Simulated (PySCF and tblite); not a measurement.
Values are calculated unless marked as measured or tabulated.
Barrier and rate of a rearrangement

System: C₇H₁₁ClSi, numbered as in [CH3:1][Si:2]([CH3:3])([Cl:4])[CH:5]1[CH:6]=[CH:7][CH:8]=[CH:9]1.

Motion: shift of H on C5 from C5 to C9. The path came from a restrained scan, a climbing-image band and a saddle search at GFN2-xTB; energies are PBE/pcSseg-1 + D3(BJ)//GFN2-xTB, thermal terms GFN2-xTB. Rate constants are transition-state-theory values, counting equivalent paths, without tunnelling. Run with tblite and PySCF.

```json
{"point": "start", "symmetry": "C1", "E(GFN2) kcal/mol": "0.0", "E(DFT) kcal/mol": "0.0", "ZPE change kcal/mol": "0.00", "lowest mode cm⁻¹": "31", "dipole D": "1.66"}
{"point": "saddle", "symmetry": "C1", "E(GFN2) kcal/mol": "27.0", "E(DFT) kcal/mol": "26.1", "ZPE change kcal/mol": "-2.41", "lowest mode cm⁻¹": "1093i", "dipole D": "2.05"}
{"point": "end", "symmetry": "Cs", "E(GFN2) kcal/mol": "0.1", "E(DFT) kcal/mol": "2.1", "ZPE change kcal/mol": "-0.01", "lowest mode cm⁻¹": "18", "dipole D": "2.38"}
```

```json
{
  "Electronic barrier": "26.1 kcal/mol",
  "Barrier with zero-point energy": "23.6 kcal/mol",
  "ΔH‡ (298 K)": "23.5 kcal/mol",
  "ΔS‡ (298 K, symmetry apart)": "-0.1 cal/(mol K)",
  "Paths": "1 equivalent path",
  "End point": "a different minimum",
  "Mean lifetime of the start against this motion at 298 K": "8.1 h",
  "Launched as": "`OMP_NUM_THREADS=1 python ens_run.py task.json out`"
}
```

| T/K | ΔG‡ kcal/mol | k s⁻¹ | ΔG kcal/mol | k back s⁻¹ |
| --- | --- | --- | --- | --- |
| 298 | 23.6 | 3.4×10⁻⁵ | 1.9 | 0.0017 |
| 350 | 23.5 | 0.015 | 1.9 | 0.42 |
| 400 | 23.5 | 1.2 | 1.8 | 22 |
| 500 | 23.5 | 537 | 1.7 | 5720 |

ΔG and ΔG‡ leave out symmetry numbers and mirror images; rates count paths: 1 out, 2 back.

Tunnelling of the moving H, left out here, will speed the real process. DFT energies on a tight-binding saddle of a bond shift can be off by several kcal/mol.
